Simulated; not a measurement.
Reactions of `O[SiH]([SiH3])Cl`.

Program: an electronic-structure code. Geometries: PBE0-D4/def2-TZVP. ΔE: electronic, gas phase. CBS: MP2 limit from def2 TZ/QZ plus the TZ coupled-cluster correction, frozen cores. This one scheme is used for every species. DFT in def2-TZVPP. def2 core potentials past Kr. For Ga, Ge, I, Mg, Sn outer-core shells are correlated without core-valence functions, which leaves a few kJ/mol of doubt a bond. Scalar relativity is left out up to krypton. Each species was taken in one conformer, which may not be the lowest.

```csv
reaction,HF/CBS(def2) (eV),B2PLYP (eV)
`O[SiH]([SiH3])Cl` + `C[O][SnH2][OH]` → `[OH][SnH2][O][SiH3]` + `C[SiH](O)Cl`,-2.50,-2.36
`O[SiH]([SiH3])Cl` + `BOCF` → `BO[SiH](O)[SiH3]` + `FCCl`,0.15,0.13
`O[SiH]([SiH3])Cl` + `BO` → `BO[SiH]([SiH3])Cl` + H₂O,0.08,0.13
`O[SiH]([SiH3])Cl` + `N[SiH](O)O` → `O[SiH](O)N[SiH](O)Cl` + SiH₄,-1.06,-0.98
`O[SiH]([SiH3])Cl` + H–F → `F[SiH]([SiH3])Cl` + H₂O,-0.45,-0.40
`O[SiH]([SiH3])Cl` + `[CH3][GaH][NH2]` → `[NH2][GaH][SiH3]` + `C[SiH](O)Cl`,-0.47,-0.46
`O[SiH]([SiH3])Cl` + `C[O][Mg][F]` → `CO[SiH](O)[SiH3]` + `[F][Mg][Cl]`,-1.00,-0.84
`O[SiH]([SiH3])Cl` + `CN[SiH](N)F` → `CN[SiH]([SiH3])Cl` + `N[SiH](O)F`,-0.05,-0.07
`O[SiH]([SiH3])Cl` + `O[SiH](F)[SiH2]I` → `O[Si@H](Cl)[Si@@H](O)F` + `[SiH3][SiH2]I`,0.03,0.03
`O[SiH]([SiH3])Cl` + `O=C[BH][GeH3]` → `O=C[SiH]([SiH3])Cl` + `O[BH][GeH3]`,-0.31,-0.27
```

Give the CCSD(T)/CBS values in the same order. (An estimate is asked.)

Computed: -2.37, 0.11, 0.07, -0.98, -0.38, -0.44, -0.83, -0.09, 0.03, -0.27 eV.

Largest T1 diagnostic: 0.018, for `O=C[BH][GeH3]`.

Wall times of runs on species here (2 to 13 atoms): PBE0-D4/def2-TZVPP single point (29 runs), 0.15 to 6 s each on 2 to 4 threads, plus one NVIDIA H100 GPU for one of the runs; PBE0-D4/def2-TZVP vibrational analysis (24 runs), 0.8 s to 6.6 min each on 2 to 4 threads. They ran on various AMD EPYC, Arm Neoverse and Intel Xeon processors (where recorded). Some hosts and some GPUs were shared, so the times are rough. The program was a development build.
